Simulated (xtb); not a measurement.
xtb input (GFN2-xTB):

```bash
xtb mol.xyz --gfn 2 --ohess tight --chrg 1 --uhf 1
```
mol.xyz:
```
7

C      0.66802866    -0.05578800    -0.08690260
C     -0.40387712     0.90558896    -0.35142340
O     -1.60927113     0.49929416     0.07189216
H      0.49249946    -1.05126846    -0.58893934
H      1.59966395     0.30674801    -0.52789586
H      0.76828972    -0.24561283     1.00309417
H     -1.64535285    -0.35822727     0.54738048
```

End of the output:

```
   ------------------------------------------------------------------------
       1    155.90    -0.77486 ( 98.95%)    -0.71886 (  1.05%)    -0.77427
   ------------------------------------------------------------------------

   temp. (K)  partition function   enthalpy   heat capacity  entropy
                                   cal/mol     cal/K/mol   cal/K/mol   J/K/mol
 298.15  VIB   2.54                  847.769      6.619      4.698
         ROT  0.102E+05              888.752      2.981     21.323
         INT  0.260E+05             1736.521      9.600     26.021
         TR   0.283E+27             1481.254      4.968     37.257
         TOT                        3217.7749    14.5681    63.2784   264.7570

       T/K    H(0)-H(T)+PV         H(T)/Eh          T*S/Eh         G(T)/Eh
   ------------------------------------------------------------------------
    298.15    0.512785E-02    0.555539E-01    0.300656E-01    0.254882E-01
   ------------------------------------------------------------------------

         :::::::::::::::::::::::::::::::::::::::::::::::::::::
         ::                  THERMODYNAMIC                  ::
         :::::::::::::::::::::::::::::::::::::::::::::::::::::
         :: total free energy          -9.776457688786 Eh   ::
         ::.................................................::
         :: total energy               -9.801945908728 Eh   ::
         :: zero point energy           0.050426002268 Eh   ::
         :: G(RRHO) w/o ZPVE           -0.024937782325 Eh   ::
         :: G(RRHO) contrib.            0.025488219943 Eh   ::
         :::::::::::::::::::::::::::::::::::::::::::::::::::::

optimized geometry written to: xtbopt.xyz

           -------------------------------------------------
          | TOTAL ENERGY               -9.801945908728 Eh   |
          | TOTAL ENTHALPY             -9.746392055755 Eh   |
          | TOTAL FREE ENERGY          -9.776457688786 Eh   |
          | GRADIENT NORM               0.000123784193 Eh/α |
          | HOMO-LUMO GAP               1.804981089224 eV   |
           -------------------------------------------------

------------------------------------------------------------------------
Note: The following floating-point exceptions are signalling: IEEE_UNDERFLOW_FLAG IEEE_DENORMAL
normal termination of xtb
------------------------------------------------------------------------
 total:
 SCF:
 ANC optimizer:
 analytical hessian:
```
